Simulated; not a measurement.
Results of a calculation; reference values are marked as such.
Rf, configuration [Rn] 5f14 6d2 7s2 (the NIST ground configuration). Code: a radial shooting solver on a logarithmic mesh with Libxc functionals. Model: scalar-relativistic Kohn-Sham, PBE, spin-polarised, spherical densities, point nucleus; open shells are filled with parallel spins first (spin-orbit coupling, left out, can overturn this in heavy ions); hard spherical wall at 7 bohr. Some entries of the table are withheld. Estimate them.

| orbital | occ. | eigenvalue (hartree) | <r> (bohr) | <r^2> (bohr^2) |
|---|---|---|---|---|
| 1s down | 1 | -5817.998 | 0.01119 | 0.0001797 |
| 1s up | 1 | -5817.998 | 0.01119 | 0.0001797 |
| 2s up | 1 | -1143.237 | 0.04696 | 0.002643 |
| 2s down | 1 | -1143.236 | 0.04696 | 0.002643 |
| 2p up | 3 | -896.9510 | 0.04577 | 0.002577 |
| 2p down | 3 | -896.9502 | 0.04577 | 0.002577 |
| 3s up | 1 | -299.4625 | 0.1218 | 0.01705 |
| 3s down | 1 | -299.4624 | 0.1218 | 0.01705 |
| 3p up | 3 | -233.0298 | 0.1295 | 0.01950 |
| 3p down | 3 | -233.0298 | 0.1295 | 0.01950 |
| 3d up | 5 | -186.9546 | 0.1187 | 0.01646 |
| 3d down | 5 | -186.9542 | 0.1187 | 0.01646 |
| 4s up | 1 | -81.58547 | 0.2609 | 0.07683 |
| 4s down | 1 | -81.58487 | 0.2609 | 0.07683 |
| 4p up | 3 | -60.05443 | 0.2876 | 0.09386 |
| 4p down | 3 | -60.05389 | 0.2876 | 0.09386 |
| 4d up | 5 | -42.49147 | 0.2969 | 0.1013 |
| 4d down | 5 | -42.49080 | 0.2969 | 0.1013 |
| 4f up | 7 | -25.19696 | 0.2851 | 0.09407 |
| 4f down | 7 | -25.19640 | 0.2851 | 0.09407 |
| 5s up | 1 | -19.29507 | 0.5242 | 0.3072 |
| 5s down | 1 | -19.29365 | 0.5242 | 0.3072 |
| 5p up | 3 | -12.31966 | 0.5998 | 0.4038 |
| 5p down | 3 | -12.31863 | 0.5998 | 0.4038 |
| 5d up | 5 | -6.18439 | 0.6882 | 0.5375 |
| 5d down | 5 | -6.18349 | 0.6881 | 0.5373 |
| 6s up | 1 | -2.81652 | 1.140 | 1.452 |
| 6s down | 1 | -2.80589 | 1.137 | 1.444 |
| 6p up | 3 | -1.19764 | 1.467 | 2.428 |
| 6p down | 3 | -1.17347 | 1.458 | 2.400 |
| 5f up | 7 | -0.60243 | 0.9454 | 1.081 |
| 5f down | 7 | -0.59630 | 0.9399 | 1.066 |
| 7s up | 1 | -0.20201 | 3.123 | 10.82 |
| 7s down | 1 | -0.16495 | 3.165 | 11.12 |
| 6d up | 2 | -0.06034 | 2.629 | 8.072 |
| 6d down | 0 | -0.02253 | 2.661 | 8.301 |
| 7p up | 0 | 0.01437 | (1) | 16.46 |
| 7p down | 0 | 0.04183 | (2) | 16.84 |
| 7d up | 0 | 0.29637 | 4.156 | 19.73 |
| 6f up | 0 | 0.31708 | (3) | 20.41 |
| 7d down | 0 | 0.31757 | 4.146 | 19.71 |
| 6f down | 0 | 0.34021 | (4) | 20.82 |

Answer. 
(1) 7p up <r> (bohr): 3.900
(2) 7p down <r> (bohr): 3.949
(3) 6f up <r> (bohr): 4.396
(4) 6f down <r> (bohr): 4.445

Cost: the calculation behind this took 0.7 s on one thread (processor not recorded).
